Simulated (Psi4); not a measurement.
Isolated molecules relaxed with PBE0-D4/def2-TZVP in Psi4; ΔE leaves out vibrations. CCSD(T)/CBS adds triple-zeta CCSD(T) − MP2 to the extrapolated MP2 energy (def2 sets, frozen cores). DFT in def2-TZVPP. B3LYP here is the variant with VWN-RPA as its local correlation; programs differ in this. def2 core potentials past Kr. For In outer-core shells are correlated without core-valence functions, so the limit isn't a true one: a few kJ/mol of doubt a bond, and 10 to 20 in all where bonds break to atoms.

Reaction (formal exchange of groups at the Si–C bond): `C[SiH3]` + `[CH3][In]([Cl])[Cl]` → `[SiH3][In]([Cl])[Cl]` + ethane

`C[SiH3]`:

```xyz
8

C    -0.411    0.369    0.818
Si    0.368   -0.331   -0.732
H    -0.586    1.442    0.712
H     0.237    0.215    1.684
H    -1.370   -0.112    1.021
H    -0.515   -0.109   -1.909
H     0.597   -1.795   -0.591
H     1.679    0.320   -1.003
```

`[CH3][In]([Cl])[Cl]`:

Cartesian coordinates in Å:
```
C 0.943 -0.059 0.629
In -0.828 0.055 -0.540
Cl -1.391 -1.465 -2.203
Cl -2.451 1.703 -0.337
H 0.811 0.517 1.543
H 1.148 -1.103 0.860
H 1.768 0.353 0.048
```

`[SiH3][In]([Cl])[Cl]`:

Cartesian coordinates in Å:
```
Si 1.047 0.624 -0.359
In -1.045 -0.635 0.377
Cl -3.060 0.370 0.956
Cl -1.229 -2.947 0.528
H 0.801 1.162 -1.721
H 2.198 -0.310 -0.373
H 1.288 1.737 0.592
```

`CC`:

Cartesian coordinates in Å:
```
C -0.521 -0.538 0.126
C 0.521 0.538 -0.126
H -1.035 -0.381 1.077
H -1.280 -0.550 -0.659
H -0.068 -1.532 0.159
H 1.035 0.381 -1.077
H 1.280 0.550 0.659
H 0.068 1.532 -0.159
```

```csv
level,ΔE (kJ/mol),difference from CCSD(T)/CBS
PBE-D4,-15.7,-10.1
r2SCAN-D4,-9.2,-3.6
PBE0-D4,-15.0,-9.4
B3LYP-D4,-12.0,-6.4
r2SCAN,-9.3,-3.7
PBE0,-15.1,-9.5
B3LYP,-12.5,-6.9
HF/def2-TZVPP,-11.6,-6.0
MP2/def2-TZVPP,0.5,6.1
CCSD/def2-TZVPP,-5.8,-0.2
CCSD(T)/def2-TZVPP,-4.2,1.4
HF/def2-QZVPP,-10.8,-5.2
MP2/def2-QZVPP,0.0,5.6
HF/CBS(def2),-10.7,-5.1
MP2/CBS(def2),-0.8,4.8
CCSD/CBS(def2),-7.2,-1.6
CCSD(T)/CBS,-5.6,0
```

Largest T1 diagnostic among the species: 0.013.

In def2-TZVPP, CCSD(T) changes the Hartree–Fock value by +7.4 kJ/mol (the triples alone add +1.6 kJ/mol) and MP2 by +12.2 kJ/mol.

All Psi4 runs use density fitting.
